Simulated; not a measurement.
Kinetic energies: the exact non-interacting value of the Kohn-Sham orbitals and orbital-free approximations, in hartree. Species: Os3+ [Xe] 4f14 5d5; N [He] 2s2 2p3; O4+ [He] 2s2. Method: non-relativistic Kohn-Sham, exchange-only B88, spin-polarised, spherical densities, point nucleus; computed with a radial shooting solver on a logarithmic mesh with Libxc functionals. Every spin shell is full or empty, so the densities are truly spherical. Functionals are evaluated on that one density, not self-consistently.

| functional | Os3+ | N | O4+ |
|---|---|---|---|
| exact | 16289.3 | 54.4009 | 68.2473 |
| Thomas-Fermi | 15520 | 49.404 | 60.958 |
| TF + vW | 21392 | 93.451 | 121.93 |
| TF + vW/9 | 16173 | 54.298 | 67.733 |
| LC94 | 16288 | 54.456 | 67.756 |
| revAPBEK | 16316 | 54.847 | 68.303 |
| Perdew 92 | 16174 | 54.308 | 67.746 |
| Thakkar | 16161 | 54.504 | 67.886 |
| Pearson | 16146 | 52.666 | 64.960 |
| Ernzerhof | 16208 | 55.081 | 69.065 |

Run times: 3 timed runs behind this took 0.12 to 0.4 s of wall time each, on one thread (processor not recorded).
